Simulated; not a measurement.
Basis-set extrapolation for `[SiH3]C1=C=CN1[SiH3]` (PBE0-D4/def2-TZVP geometry, frozen core). Multiplicity 1, RHF reference.

|  | def2-TZVPP | def2-QZVPP |
| --- | --- | --- |
| HF | -749.834263 | -749.860084 |
| MP2 correlation | -0.945577 | -1.006902 |
| CCSD(T) correlation | -1.033884 | not run |

Energies in hartree. Use E(X) = E(∞) + A·exp(−7.88·√X) for Hartree–Fock and E(X) = E(∞) + B·X^(−2.97) for correlation, with X = 3 and 4, and add CCSD(T) minus MP2 of the smaller set to the MP2 limit.

Task: What is the CCSD(T) energy at the basis-set limit?

Result: HF limit: -749.860084 + (-0.025821) × 0.13774 = -749.86364. MP2 limit: -1.006902 + (-0.061325) × 0.74074 = -1.05233. Higher-order term: -1.033884 − (-0.945577) = -0.08831. Total: -751.00428 hartree, 85.4 kcal/mol below CCSD(T)/def2-TZVPP.

Wall-clock times of runs on this molecule (13 atoms): PBE0-D4/def2-TZVPP single point, 2.7 s; CCSD(T)/def2-TZVPP single point, 4.2 min. They ran on 4 threads of Intel Xeon 6975P-C. The hosts were shared with other jobs. The program was a development build.
